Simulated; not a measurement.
Results of a calculation; reference values are marked as such.
Er V, configuration [Xe] 4f10.

Code: a radial shooting solver on a logarithmic mesh with Libxc functionals. Model: Dirac Kohn-Sham, revPBE, spin-unpolarised, spherical densities, finite nucleus; open shells fill j = l - 1/2 first; Fermi nuclear charge, rms radius 5.2516 fm.

Energy parts (eV):
total: -356345.93
kinetic: 393261.69
electron-nucleus: -878216.56
Hartree: 136165.29
exchange-correlation: -7556.35

Orbitals (lengths in bohr, moments of r in powers of bohr; r(90%) holds 90 % of the orbital's charge):
\begin{tabular}{lrrrrrrr}
orbital & occ. & eigenvalue (eV) & <1/r> & <r> & <r^2> & r(90%) & small-component weight \\ \hline
1s1/2 & 2 & -57349.26 & 77.55 & 0.02037 & 0.0005680 & 0.0369 & 6.48e-02 \\
2s1/2 & 2 & -9675.179 & 18.65 & 0.08590 & 0.008777 & 0.134 & 1.45e-02 \\
2p1/2 & 2 & -9218.228 & 18.62 & 0.07148 & 0.006330 & 0.118 & 1.45e-02 \\
2p3/2 & 4 & -8301.555 & 16.15 & 0.07875 & 0.007550 & 0.128 & 1.33e-02 \\
3s1/2 & 2 & -2211.860 & 6.825 & 0.2249 & 0.05794 & 0.330 & 4.66e-03 \\
3p1/2 & 2 & -2011.241 & 6.741 & 0.2146 & 0.05363 & 0.323 & 4.60e-03 \\
3p3/2 & 4 & -1818.745 & 6.109 & 0.2283 & 0.06047 & 0.342 & 4.26e-03 \\
3d3/2 & 4 & -1475.501 & 5.994 & 0.2013 & 0.04765 & 0.314 & 4.15e-03 \\
3d5/2 & 6 & -1433.447 & 5.840 & 0.2055 & 0.04954 & 0.319 & 4.05e-03 \\
4s1/2 & 2 & -480.8562 & 2.861 & 0.5070 & 0.2904 & 0.729 & 1.50e-03 \\
4p1/2 & 2 & -400.5660 & 2.753 & 0.5158 & 0.3029 & 0.750 & 1.42e-03 \\
4p3/2 & 4 & -356.9771 & 2.536 & 0.5467 & 0.3401 & 0.795 & 1.30e-03 \\
4d3/2 & 4 & -224.6791 & 2.320 & 0.5734 & 0.3814 & 0.861 & 1.12e-03 \\
4d5/2 & 6 & -216.7017 & 2.266 & 0.5842 & 0.3958 & 0.877 & 1.09e-03 \\
4f5/2 & 6 & -56.6184 & 1.772 & 0.7232 & 0.6629 & 1.22 & 7.07e-04 \\
4f7/2 & 4 & -55.3904 & 1.750 & 0.7330 & 0.6817 & 1.23 & 6.93e-04 \\
5s1/2 & 2 & -99.0729 & 1.111 & 1.204 & 1.625 & 1.72 & 3.33e-04 \\
5p1/2 & 2 & -75.9267 & 0.9985 & 1.323 & 1.974 & 1.92 & 2.74e-04 \\
5p3/2 & 4 & -69.5071 & 0.9273 & 1.408 & 2.232 & 2.04 & 2.45e-04 \\
\end{tabular}

The highest occupied level is 4f7/2 at -55.390 eV. The electron density at the nucleus is 8.734e+05 e/bohr^3. Summed over all electrons, <r^2> = 30.29 bohr^2, which gives a Langevin (diamagnetic) susceptibility term of -24 x 10^-6 cm^3/mol. The density falls to 0.001 e/bohr^3 at r = 2.98 bohr.

The run behind this took 0.14 s of wall time on one thread (processor not recorded).
